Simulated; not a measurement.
Values are calculated unless marked as measured or tabulated.
Species: Ir24+. Configuration: [Kr] 4d10 4f7. Level of theory: scalar-relativistic Kohn-Sham, PBEsol, spin-polarised, spherical densities, finite nucleus; open shells are filled with parallel spins first (spin-orbit coupling, left out, can overturn this in heavy ions); Fermi nuclear charge, rms radius 5.4032 fm (a radial shooting solver on a logarithmic mesh with Libxc functionals).

Local quantities along the radius. ELF = 1/(1 + alpha^2) is the electron localisation function; alpha = (tau - tau_W)/tau_unif compares the Pauli kinetic energy density with that of the uniform gas (summed over spins); s = |grad rho|/(2 (3 pi^2)^(1/3) rho^(4/3)) is the reduced gradient. tau is taken from the large components.

| r (bohr) | ELF | alpha | s |
|---|---|---|---|
| 0.001257 | 0.999 | 0.02435 | 0.7998 |
| 0.001624 | 0.999 | 0.02658 | 0.7200 |
| 0.002114 | 0.999 | 0.03007 | 0.6601 |
| 0.002731 | 0.999 | 0.03525 | 0.6211 |
| 0.003556 | 0.998 | 0.04366 | 0.5984 |
| 0.00463 | 0.997 | 0.05758 | 0.5927 |
| 0.005981 | 0.993 | 0.08106 | 0.6032 |
| 0.007788 | 0.984 | 0.1264 | 0.6309 |
| 0.01006 | 0.956 | 0.2151 | 0.6723 |
| 0.0131 | 0.856 | 0.4105 | 0.7175 |
| 0.01706 | 0.606 | 0.8069 | 0.7205 |
| 0.02204 | 0.369 | 1.306 | 0.6037 |
| 0.02869 | 0.360 | 1.334 | 0.3843 |
| 0.03706 | 0.559 | 0.8885 | 0.2804 |
| 0.04826 | 0.729 | 0.6100 | 0.3332 |
| 0.06284 | 0.685 | 0.6775 | 0.4440 |
| 0.08118 | 0.437 | 1.134 | 0.4608 |
| 0.1057 | 0.379 | 1.279 | 0.2690 |
| 0.1365 | 0.632 | 0.7633 | 0.2368 |
| 0.1778 | 0.710 | 0.6391 | 0.4161 |
| 0.2315 | 0.379 | 1.280 | 0.5343 |
| 0.2991 | 0.340 | 1.394 | 0.2123 |
| 0.3894 | 0.707 | 0.6431 | 0.2526 |
| 0.503 | 0.736 | 0.5982 | 0.5459 |
| 0.655 | 0.469 | 1.064 | 1.123 |
| 0.8529 | 0.086 | 3.265 | 2.608 |
| 1.102 | 0.004 | 15.96 | 7.320 |
| 1.435 | 0.000 | 147.5 | 29.20 |

On this mesh the ELF has minima near r = 0.025, 0.092, 0.26 bohr, which separate the shells, and maxima near 0.055 (0.74), 0.16 (0.72), 0.44 (0.76).

Self-consistent cycle (total energy in hartree, residual of the potential): 1: -17420.01051, 8e+01; 2: -17514.81895, 5e+01; 3: -17569.49370, 2e+00; 4: -17570.10427, 1e+00; 5: -17569.99154, 2e-01; 6: -17569.99081, 1e-02; 7: -17569.99107, 4e-03; 8: -17569.99113, 9e-05; 9: -17569.99114, 1e-05; 10: -17569.99114, 5e-06; 11: -17569.99114, 3e-06; 12: -17569.99114, 4e-08; 13: -17569.99114, 1e-08.

The run behind this needed 0.21 s on one thread of Arm Neoverse V2. The host was shared, so the time is rough.
